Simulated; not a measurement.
The numbers below are computed, except where a source is named.
Md3+, configuration [Rn] 5f12.

Code: a radial shooting solver on a logarithmic mesh with Libxc functionals. Model: scalar-relativistic Kohn-Sham, PBEsol, spin-polarised, spherical densities, point nucleus; open shells are filled with parallel spins first (spin-orbit coupling, left out, can overturn this in heavy ions).

Energy parts (eV):
part                       energy
total                  -969923.68
kinetic                1199366.47
electron-nucleus      -2507255.08
Hartree                 352996.33
exchange-correlation    -15031.40

Orbitals (lengths in bohr, moments of r in powers of bohr; <r^-3> diverges for s and p1/2):
orbital  occ.  eigenvalue (eV)  <r^-3>   <1/r>       <r^4>
1s up       1        -146678.0       -   148.1   1.159e-07
1s down     1        -146678.0       -   148.1   1.159e-07
2s up       1        -28483.23       -   34.90  0.00001512
2s down     1        -28483.21       -   34.90  0.00001512
2p up       3        -22722.93   71550   27.26  0.00001548
2p down     3        -22722.91   71550   27.26  0.00001548
3s up       1        -7419.457       -   12.70   0.0005328
3s down     1        -7419.152       -   12.70   0.0005328
3p up       3        -5856.343   18020   10.60   0.0006942
3p down     3        -5856.018   18020   10.60   0.0006942
3d up       5        -4707.144    1816   9.711   0.0005443
3d down     5        -4706.882    1816   9.711   0.0005442
4s up       1        -2009.801       -   5.563     0.01029
4s down     1        -2009.595       -   5.562     0.01029
4p up       3        -1502.158    4976   4.738     0.01519
4p down     3        -1501.981    4976   4.738     0.01519
4d up       5        -1064.371   465.4   4.272     0.01862
4d down     5        -1064.172   465.3   4.272     0.01861
4f up       7        -624.3958   107.6   3.932     0.01868
4f down     7        -624.0947   107.6   3.933     0.01866
5s up       1        -487.3956       -   2.581      0.1653
5s down     1        -486.4990       -   2.583      0.1650
5p up       3        -324.1626    1299   2.178      0.2850
5p down     3        -323.0426    1302   2.180      0.2844
5d up       5        -173.4138   102.4   1.832      0.5434
5d down     5        -172.1505   102.6   1.833      0.5433
5f up       7         -36.3733   12.98   1.287       3.281
5f down     5         -35.1790   12.89   1.282       3.436
6s up       1         -92.5829       -   1.099       3.842
6s down     1         -91.5378       -   1.096       3.891
6p up       3         -54.2810   203.5  0.8483       10.01
6p down     3         -53.5599   200.3  0.8433       10.23

The highest occupied level is 5f down at -35.179 eV. Spin moment in Bohr magnetons: 2. For comparison, the ionisation energy in NIST's Atomic Spectra Database is 40.0 eV (semi-empirical). In exact Kohn-Sham theory the highest level is minus the ionisation energy, but local and semilocal functionals leave it too shallow, through self-interaction and a potential that decays too fast; potentials with the right tail come closer. The density falls to 0.001 e/bohr^3 at r = 3.27 bohr. Summed over all electrons, <r^2> = 47.53 bohr^2, which gives a Langevin (diamagnetic) susceptibility term of -37.6 x 10^-6 cm^3/mol.

Time and hardware: the calculation behind this took 0.51 s on one thread (processor not recorded).
